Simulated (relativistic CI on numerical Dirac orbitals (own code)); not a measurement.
## Sensitivity of the levels of Ac45+ to α and to the nuclear radius

Calculated at this level of theory: Dirac-Coulomb-Breit CI, KLI orbitals optimised for each configuration, derivatives by finite differences, unscaled Slater integrals, QED left out (own radial code, finite nucleus).

Configurations in the expansion (outside the closed core [Ar] 3d10): 4s2.4p6.4d8, 4s2.4p6.4d7.4f, 4s2.4p5.4d9, 4s2.4p4.4d10, 4s2.4p5.4d8.4f, 4s.4p6.4d9, 4s.4p6.4d8.4f, 4p6.4d10. Levels of other configurations are missing.

With x = (α/α₀)² − 1 an excitation energy changes as ω = ω₀ + qx; K = 2q/ω₀ is the relative enhancement. Terms are leading LS components, so labels can repeat. The field-shift factor is F = δν/δ⟨r²⟩ for the transition from the lowest level.

Lowest level 4s2.4p6.4d8 3F_4.

| Level | ω₀ (cm⁻¹) | q (cm⁻¹) | F (GHz/fm²) |
| --- | --- | --- | --- |
| 4s2.4p6.4d8 1D_2 | 36866 | 1.861 | -0.812 |
| 4s2.4p6.4d8 1S_0 | 123702 | 7435 | 1.11 |
| 4s2.4p6.4d8 3F_3 | 362025 | 383500 | 22.9 |
| 4s2.4p6.4d8 3P_2 | 401982 | 385100 | 23 |
| 4s2.4p6.4d8 3P_1 | 420780 | 385300 | 23.9 |
| 4s2.4p6.4d8 1G_4 | 425242 | 380500 | 23.8 |
| 4s2.4p6.4d8 3F_2 | 755312 | 768100 | 45.2 |
| 4s2.4p6.4d8 3P_0 | 859288 | 765200 | 47 |
| 4s2.4p6.4d7.4f 3G°_4 | 2132077 | 17900 | 66.3 |
| 4s2.4p6.4d7.4f 5G°_5 | 2144177 | 22810 | 67.3 |
| 4s2.4p6.4d7.4f 3D°_3 | 2145089 | 74220 | 64.6 |
| 4s2.4p6.4d7.4f 3P°_2 | 2157008 | 50090 | 65.3 |
| 4s2.4p6.4d7.4f 3F°_2 | 2166491 | 38830 | 64.8 |

At this charge energies of transitions that change n are usually good to better than 1 %, and those within a shell (Δn = 0) to a few per cent.

Task: Which transition from the lowest level has the largest |K|?

Result: 4s2.4p6.4d8 3F_3 at 362025 cm⁻¹, K = 2.12.
